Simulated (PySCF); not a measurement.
## Bh⁸⁷⁺: ionisation energy

Bh⁸⁷⁺ [Ar] 3d2 [3d3/2^2, M_J = 2] → Bh⁸⁸⁺ [Ar] 3d1 [3d3/2^1, M_J = 3/2], as a difference of total energies. Calculation: PySCF 2.14, in an even-tempered Gaussian basis (14 s from 39 bohr⁻², ratio 2.8; 13 p from 51 bohr⁻², ratio 2.8; 8 d from 51 bohr⁻², ratio 2.8; 3 f from 160 bohr⁻², ratio 3); the two-component X2C-1e Hamiltonian. Correlated levels: [Ne] frozen; the 58 highest virtual spinors dropped. "Screened" scales the spin-orbit matrix elements by Boettger's factors to mimic the two-electron term; Breit and QED terms are absent.

```json
{"method": "GHF (spin-free)", "ionisation energy (eV)": "12836.2"}
{"method": "GMP2 (spin-free)", "ionisation energy (eV)": "12835.9"}
{"method": "GHF (screened spin-orbit)", "ionisation energy (eV)": "13080.4"}
{"method": "GMP2 (screened spin-orbit)", "ionisation energy (eV)": "13080.5"}
```

Breit and QED terms and the two-electron picture change are absent.

The spin-free rows relax to the high-spin LS determinant and lack the spin-orbit shift.

The labels give the starting determinants; with spin-orbit coupling the two ends relaxed to ⟨J²⟩ = 6.00, ⟨L²⟩ = 10.25, ⟨S²⟩ = 1.80 and ⟨J²⟩ = 3.75, ⟨L²⟩ = 6.34, ⟨S²⟩ = 1.09.

For comparison: 13070 ± 250 eV (theoretical estimate listed by NIST; NIST Atomic Spectra Database, ionization energies).
